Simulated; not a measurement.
# Isomers of C2H6SSi

4 of its isomers, all singlets with charge 0: A = `C=C([SiH3])S`; B = `C1CS[SiH2]1`; C = `CC1[SiH2]S1`; D = `C=CS[SiH3]`.

Shapes, held fixed at every level: PBE0-D4/def2-TZVP. Flexible molecules stand in one conformer, not always the lowest. Programs: an electronic-structure code.

Electronic energies in kJ/mol, without zero-point or thermal terms.

```tsv
level	kind	B − A	C − A	D − A
HF/def2-SVP	Hartree–Fock	-95.0	-58.5	-52.9
SPW92/def2-TZVPP	LDA	-124.3	-96.5	-48.4
PBE-D4/def2-TZVPP	GGA	-111.5	-85.5	-52.3
wB97M-V/def2-TZVPP	range-separated hybrid	-115.3	-81.8	-52.0
wB97X-V/def2-TZVPP	range-separated hybrid	-119.7	-84.4	-52.5
MP2/def2-SVP	perturbation theory	-105.7	-80.8	-47.1
CCSD(T)/CBS estimate	coupled cluster or CI	-110.5	-79.8	-52.3
```

The highest level, CCSD(T)/CBS estimate, puts B lowest of these. All levels agree on that. The B − A difference spans -124.3 to -95.0 kJ/mol over the levels. The CBS estimate extrapolates MP2 from def2-TZVPP and def2-QZVPP and adds CCSD(T) − MP2 in the triple-zeta set, cores frozen.

Cost: 24 of the runs behind this (inputs of 10 atoms) took 1.7 s to 3.6 min of wall time each (median 7.4 s), on 2 threads of Arm Neoverse V1 or Arm Neoverse V2 (where recorded). Some hosts were shared, and the program was a development build.
